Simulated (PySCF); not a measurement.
A side-by-side comparison of computed properties.

First species: C₆H₁₂N₂.
SMILES: `C/C=N\N=C/C(C)C`

Second species: C7H13FSi.
SMILES: `C=C(C)[C@@H]1C[SiH2][C@@H]1CF`

Levels: PBE0/pcSseg-1 for dipole moment, HOMO energy, LUMO energy and HOMO–LUMO gap; GFN2-xTB for rotational constant A and rotational constant C. Geometries: GFN2-xTB. All species are isolated and taken at one optimised geometry, non-relativistic unless stated. Electronic properties by PySCF.

The conformers computed, where there is a choice (atom-mapped SMILES and torsion angles):
- `[CH3:1]/[CH:2]=[N:3]\[N:4]=[CH:5]/[CH:6]([CH3:7])[CH3:8]`: C2–N3–N4–C5 -102°, N4–C5–C6–C7 111°
- `[CH2:1]=[C:2]([CH3:3])[C@@H:4]1[CH2:5][SiH2:6][C@@H:7]1[CH2:8][F:9]`: C1–C2–C4–C5 -167°, Si6–C7–C8–F9 71°

Values for the first species:

| Item | Value |
| --- | --- |
| Dipole moment | 2.33 D |
| HOMO energy | -6.63 eV |
| LUMO energy | 0.05 eV |
| HOMO–LUMO gap | 6.68 eV |
| Rotational constant A | 3.594 GHz |
| Rotational constant C | 1.004 GHz |

**Question.** Estimate the same properties for the second species, and the change in each.

**Answer.** 
```tsv
property	first	second	second less first
dipole moment	2.33 D	1.96 D	-0.37 D
HOMO energy	-6.63 eV	-7.11 eV	-0.48 eV
LUMO energy	0.05 eV	0.02 eV	-0.03 eV
HOMO–LUMO gap	6.68 eV	7.13 eV	+0.45 eV
rotational constant A	3.594 GHz	1.719 GHz	-1.875 GHz
rotational constant C	1.004 GHz	0.804 GHz	-0.200 GHz
```

On the first: In atomic units the dipole is 0.92 e·bohr (1 au = 2.5417 D).

On the second: The dipole matches unit charges of opposite sign 0.41 Å apart (1 e·Å = 4.8032 D). A dipole of 1.96 D is allowed in C1, and pure rotational transitions are dipole-allowed.

Run times: of two timed runs behind this (PBE0/pcSseg-1 NMR shielding; inputs of 20 to 22 atoms), the shorter needed 95 s of wall time and the longer 2.1 min, on one thread of Intel Xeon at 2.5 GHz (where recorded). Some hosts were shared with other jobs.
